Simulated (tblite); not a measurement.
Record of a relaxation.

Compound: CH10AsSi3 (doublet state).
Atom-mapped SMILES: `[CH2:1][AsH:2][SiH2:3][SiH2:4][SiH3:5]` (hydrogens: H6, H7 on C1; H8 on As2; H9, H10 on Si3; H11, H12 on Si4; H13, H14, H15 on Si5)

Computed with GFN2-xTB (tblite), gas phase: L-BFGS steps from a force-field or distance-geometry start until the largest atomic force falls under 0.01 eV/Å. 12 of its 122 geometries are shown.

Step 0: E = -399.1728 eV, largest atomic force 1.933 eV/Å
```
atom  x, y, z in Å  |  force x, y, z in eV/Å
C1     -2.583    0.622   -0.304    0.246   1.018   1.625
As2    -1.700   -0.031    1.310   -0.962  -0.417  -1.086
Si3    -0.325   -1.466    0.099   -0.856  -0.721   0.310
Si4     1.162   -0.251   -1.050    0.319  -0.150  -0.975
Si5     2.289    1.032    0.396    0.652   0.674   0.281
H6     -1.924    1.328   -0.840   -0.294  -0.331  -0.038
H7     -3.525    1.155   -0.024    0.441  -0.588  -0.565
H8     -2.766   -1.142    1.549    0.364   0.472   0.140
H9      0.373   -2.375    1.015   -0.067  -0.168   0.056
H10    -1.156   -2.243   -0.840    0.050  -0.169   0.198
H11     2.091   -1.160   -1.739   -0.093   0.115  -0.184
H12     0.463    0.586   -2.018    0.037   0.009  -0.305
H13     3.273    1.836   -0.339    0.023   0.056   0.253
H14     1.351    1.923    1.078    0.057   0.102   0.150
H15     2.972    0.193    1.375    0.084   0.099   0.139
```

Step 11: E = -399.5978 eV, largest atomic force 0.204 eV/Å
```
atom  x, y, z in Å  |  force x, y, z in eV/Å
C1     -2.549    0.757   -0.142   -0.078  -0.021  -0.153
As2    -1.720   -0.068    1.298    0.097  -0.179   0.013
Si3    -0.377   -1.557    0.042   -0.131   0.009   0.069
Si4     1.182   -0.264   -1.092   -0.068  -0.072   0.010
Si5     2.333    1.082    0.386    0.050   0.044   0.034
H6     -1.944    1.333   -0.826    0.089   0.130   0.008
H7     -3.578    1.079   -0.115   -0.073  -0.039   0.059
H8     -2.825   -1.054    1.608    0.022   0.085   0.021
H9      0.283   -2.447    1.015   -0.020  -0.017  -0.010
H10    -1.194   -2.444   -0.803    0.012  -0.023   0.019
H11     2.076   -1.121   -1.873    0.106  -0.068  -0.046
H12     0.524    0.535   -2.132   -0.056   0.073  -0.062
H13     3.351    1.929   -0.224    0.067   0.077  -0.041
H14     1.423    1.960    1.121   -0.091   0.081   0.018
H15     3.011    0.286    1.405    0.073  -0.081   0.063
```

Step 22: E = -399.6163 eV, largest atomic force 0.093 eV/Å
```
atom  x, y, z in Å  |  force x, y, z in eV/Å
C1     -2.548    0.752   -0.170    0.007   0.016   0.037
As2    -1.706   -0.081    1.267    0.072   0.053  -0.027
Si3    -0.387   -1.591    0.025   -0.036  -0.004   0.020
Si4     1.185   -0.272   -1.091   -0.027  -0.066  -0.029
Si5     2.343    1.090    0.389    0.001   0.009  -0.005
H6     -1.951    1.419   -0.782   -0.027   0.019   0.026
H7     -3.588    1.040   -0.108   -0.006  -0.015  -0.022
H8     -2.831   -1.011    1.628   -0.010  -0.030  -0.033
H9      0.262   -2.472    1.017   -0.015   0.003  -0.040
H10    -1.209   -2.495   -0.802    0.048   0.017   0.016
H11     2.099   -1.126   -1.869   -0.011   0.027   0.021
H12     0.519    0.538   -2.130    0.021  -0.032   0.038
H13     3.360    1.955   -0.213    0.002  -0.002  -0.019
H14     1.414    1.975    1.103   -0.014  -0.005   0.014
H15     3.035    0.288    1.404   -0.005   0.009   0.003
```

Step 33: E = -399.6238 eV, largest atomic force 0.059 eV/Å
```
atom  x, y, z in Å  |  force x, y, z in eV/Å
C1     -2.541    0.791   -0.159    0.018   0.009   0.002
As2    -1.678   -0.058    1.256   -0.016  -0.012  -0.030
Si3    -0.395   -1.611    0.024    0.053   0.019  -0.019
Si4     1.190   -0.300   -1.077   -0.027  -0.017   0.015
Si5     2.337    1.091    0.385   -0.016  -0.020   0.000
H6     -1.983    1.520   -0.736   -0.024  -0.006   0.039
H7     -3.604    0.986   -0.126    0.029  -0.008  -0.004
H8     -2.801   -0.998    1.599   -0.005  -0.003   0.004
H9      0.249   -2.502    1.008   -0.024   0.010   0.005
H10    -1.197   -2.519   -0.816   -0.002   0.030   0.009
H11     2.122   -1.133   -1.851    0.003  -0.016  -0.015
H12     0.516    0.512   -2.104    0.002  -0.013  -0.029
H13     3.343    1.955   -0.233    0.002   0.015  -0.013
H14     1.398    1.968    1.095   -0.006   0.009   0.010
H15     3.039    0.306    1.403    0.012   0.004   0.026
```

Step 44: E = -399.6273 eV, largest atomic force 0.034 eV/Å
```
atom  x, y, z in Å  |  force x, y, z in eV/Å
C1     -2.532    0.809   -0.147    0.012   0.031  -0.007
As2    -1.669   -0.056    1.255   -0.020  -0.009   0.017
Si3    -0.385   -1.611    0.023   -0.003   0.020  -0.009
Si4     1.204   -0.318   -1.083    0.007   0.002   0.006
Si5     2.329    1.088    0.384    0.003   0.003  -0.004
H6     -1.996    1.593   -0.670   -0.020  -0.015   0.012
H7     -3.604    0.945   -0.143    0.028  -0.001  -0.004
H8     -2.786   -1.008    1.575   -0.006  -0.012   0.008
H9      0.224   -2.510    1.022   -0.009  -0.004  -0.022
H10    -1.202   -2.492   -0.829    0.003  -0.008   0.014
H11     2.135   -1.156   -1.853    0.013  -0.013   0.013
H12     0.530    0.473   -2.128    0.002   0.004  -0.003
H13     3.319    1.960   -0.251   -0.001   0.011   0.002
H14     1.384    1.960    1.096   -0.014   0.003  -0.015
H15     3.045    0.334    1.418    0.005  -0.011  -0.010
```

Step 55: E = -399.6300 eV, largest atomic force 0.022 eV/Å
```
atom  x, y, z in Å  |  force x, y, z in eV/Å
C1     -2.520    0.827   -0.118    0.000   0.021  -0.007
As2    -1.682   -0.066    1.282   -0.006  -0.006  -0.010
Si3    -0.390   -1.595    0.021   -0.008  -0.015   0.002
Si4     1.221   -0.331   -1.089    0.000  -0.003  -0.008
Si5     2.326    1.096    0.369    0.001   0.007   0.000
H6     -1.988    1.639   -0.599   -0.009  -0.011   0.007
H7     -3.595    0.923   -0.167    0.017   0.003   0.013
H8     -2.796   -1.039    1.558   -0.003   0.007  -0.005
H9      0.203   -2.513    1.010    0.013  -0.009  -0.008
H10    -1.220   -2.466   -0.830    0.001   0.002  -0.002
H11     2.163   -1.194   -1.820   -0.010   0.001   0.014
H12     0.570    0.444   -2.161    0.007  -0.011  -0.003
H13     3.304    1.990   -0.255   -0.008   0.000   0.000
H14     1.352    1.947    1.067    0.008   0.000   0.006
H15     3.050    0.345    1.400   -0.003   0.013  -0.001
```

Step 66: E = -399.6316 eV, largest atomic force 0.029 eV/Å
```
atom  x, y, z in Å  |  force x, y, z in eV/Å
C1     -2.506    0.846   -0.096   -0.023   0.009   0.016
As2    -1.688   -0.080    1.295    0.004  -0.004  -0.026
Si3    -0.394   -1.599    0.017   -0.006   0.000   0.001
Si4     1.227   -0.345   -1.088    0.005   0.003   0.002
Si5     2.316    1.109    0.358   -0.010   0.001   0.003
H6     -1.986    1.687   -0.536    0.028   0.002  -0.009
H7     -3.582    0.921   -0.164    0.012   0.001   0.010
H8     -2.813   -1.048    1.528   -0.001  -0.013   0.008
H9      0.209   -2.537    0.983   -0.013   0.003   0.000
H10    -1.234   -2.451   -0.842    0.000  -0.006  -0.003
H11     2.178   -1.237   -1.770    0.009   0.003  -0.002
H12     0.605    0.400   -2.197    0.003  -0.008   0.008
H13     3.276    2.020   -0.270   -0.007  -0.005  -0.005
H14     1.333    1.946    1.060   -0.002   0.002   0.004
H15     3.055    0.375    1.391    0.000   0.010  -0.007
```

Step 77: E = -399.6349 eV, largest atomic force 0.029 eV/Å
```
atom  x, y, z in Å  |  force x, y, z in eV/Å
C1     -2.479    0.885   -0.048    0.022   0.010   0.003
As2    -1.689   -0.126    1.299   -0.009   0.000  -0.012
Si3    -0.414   -1.624   -0.020    0.004   0.006   0.024
Si4     1.247   -0.382   -1.075   -0.006   0.005  -0.021
Si5     2.273    1.141    0.347    0.010  -0.020  -0.019
H6     -1.924    1.726   -0.446    0.005  -0.001  -0.014
H7     -3.550    1.004   -0.116    0.004  -0.006   0.018
H8     -2.832   -1.082    1.489   -0.009   0.002   0.002
H9      0.171   -2.576    0.942   -0.009  -0.026   0.006
H10    -1.258   -2.459   -0.892    0.010   0.009  -0.005
H11     2.242   -1.289   -1.673   -0.016   0.021   0.005
H12     0.669    0.308   -2.242    0.015  -0.007   0.014
H13     3.186    2.066   -0.329   -0.007   0.018   0.005
H14     1.283    1.961    1.061   -0.005  -0.020  -0.014
H15     3.070    0.455    1.369   -0.010   0.010   0.008
```

Step 88: E = -399.6381 eV, largest atomic force 0.055 eV/Å
```
atom  x, y, z in Å  |  force x, y, z in eV/Å
C1     -2.434    0.918    0.000    0.014  -0.003   0.019
As2    -1.696   -0.175    1.314   -0.019   0.016  -0.022
Si3    -0.426   -1.649   -0.032    0.009   0.008  -0.013
Si4     1.264   -0.418   -1.063    0.036  -0.023  -0.034
Si5     2.238    1.169    0.322    0.003   0.008  -0.008
H6     -1.842    1.748   -0.369    0.007  -0.021   0.005
H7     -3.498    1.100   -0.037    0.007  -0.007  -0.002
H8     -2.870   -1.107    1.442    0.013   0.024   0.000
H9      0.113   -2.648    0.908    0.009  -0.005  -0.006
H10    -1.265   -2.439   -0.951   -0.005   0.007  -0.001
H11     2.300   -1.332   -1.576   -0.035   0.007   0.005
H12     0.745    0.216   -2.290   -0.005  -0.016   0.043
H13     3.082    2.138   -0.385   -0.011  -0.018   0.032
H14     1.209    1.940    1.034   -0.019   0.004   0.005
H15     3.076    0.547    1.353   -0.004   0.020  -0.024
```

Step 99: E = -399.6408 eV, largest atomic force 0.030 eV/Å
```
atom  x, y, z in Å  |  force x, y, z in eV/Å
C1     -2.373    0.953    0.052   -0.003  -0.011   0.003
As2    -1.686   -0.215    1.326    0.007   0.005   0.003
Si3    -0.434   -1.672   -0.055    0.001   0.015   0.000
Si4     1.298   -0.470   -1.044    0.008  -0.017  -0.013
Si5     2.188    1.200    0.299   -0.016  -0.004  -0.001
H6     -1.748    1.769   -0.286    0.013   0.011  -0.008
H7     -3.430    1.179    0.025    0.007   0.001  -0.013
H8     -2.893   -1.109    1.399    0.010   0.002   0.010
H9      0.064   -2.717    0.857    0.005  -0.022   0.004
H10    -1.282   -2.399   -1.015   -0.012  -0.008   0.002
H11     2.347   -1.400   -1.497   -0.008   0.015   0.019
H12     0.803    0.105   -2.306   -0.004   0.021  -0.021
H13     2.957    2.217   -0.421    0.001  -0.006  -0.002
H14     1.109    1.907    1.004   -0.014  -0.001   0.013
H15     3.077    0.659    1.331    0.006   0.000   0.003
```

Step 110: E = -399.6434 eV, largest atomic force 0.034 eV/Å
```
atom  x, y, z in Å  |  force x, y, z in eV/Å
C1     -2.328    0.951    0.041   -0.015   0.008  -0.005
As2    -1.643   -0.199    1.333    0.011   0.001   0.001
Si3    -0.439   -1.686   -0.058   -0.003  -0.009  -0.002
Si4     1.286   -0.477   -1.051    0.021  -0.005   0.008
Si5     2.154    1.193    0.309   -0.011   0.019   0.006
H6     -1.693    1.753   -0.318   -0.006  -0.006  -0.001
H7     -3.383    1.187    0.003    0.032  -0.012   0.004
H8     -2.856   -1.078    1.444   -0.010   0.006  -0.002
H9      0.058   -2.752    0.832    0.000   0.004   0.004
H10    -1.311   -2.395   -1.011   -0.004   0.005   0.005
H11     2.344   -1.396   -1.503   -0.010   0.017   0.002
H12     0.787    0.114   -2.305    0.009  -0.003  -0.010
H13     2.901    2.231   -0.406   -0.003   0.006  -0.016
H14     1.059    1.873    1.017   -0.009   0.003   0.009
H15     3.061    0.689    1.343   -0.002  -0.034  -0.004
```

Step 121: E = -399.6448 eV, largest atomic force 0.010 eV/Å
```
atom  x, y, z in Å  |  force x, y, z in eV/Å
C1     -2.284    0.959    0.054    0.004   0.008  -0.004
As2    -1.621   -0.209    1.342   -0.003  -0.002  -0.004
Si3    -0.446   -1.699   -0.070   -0.001  -0.005   0.004
Si4     1.288   -0.488   -1.050   -0.007   0.004   0.001
Si5     2.112    1.208    0.305   -0.004   0.006  -0.002
H6     -1.636    1.750   -0.305   -0.005  -0.006   0.003
H7     -3.334    1.210    0.017    0.000   0.001  -0.001
H8     -2.854   -1.061    1.446    0.005   0.001   0.002
H9      0.044   -2.782    0.804    0.000   0.005  -0.001
H10    -1.340   -2.382   -1.021    0.007   0.006   0.000
H11     2.365   -1.402   -1.462    0.006  -0.002   0.002
H12     0.822    0.075   -2.329   -0.006  -0.004  -0.002
H13     2.824    2.262   -0.420   -0.003   0.000   0.003
H14     1.013    1.861    1.034    0.000  -0.006  -0.002
H15     3.041    0.706    1.322    0.007  -0.007   0.001
```

Task: Summarise the path.

Result: The energy falls by 0.4720 eV from step 0 to step 121; nine tenths of that is first reached at step 11. It falls at every step. The largest force goes from 1.933 to 0.010 eV/Å. Among the bonds Si3–Si4 changes most, from 2.237 to 2.331 Å; the atoms move by 0.455 Å rms after alignment.

What follows is the cost of the whole relaxation. Time: 0.99 s wall. Hardware: Arm Neoverse V1, one thread, shared host with 32 logical CPUs at a one-minute load of 9.4.
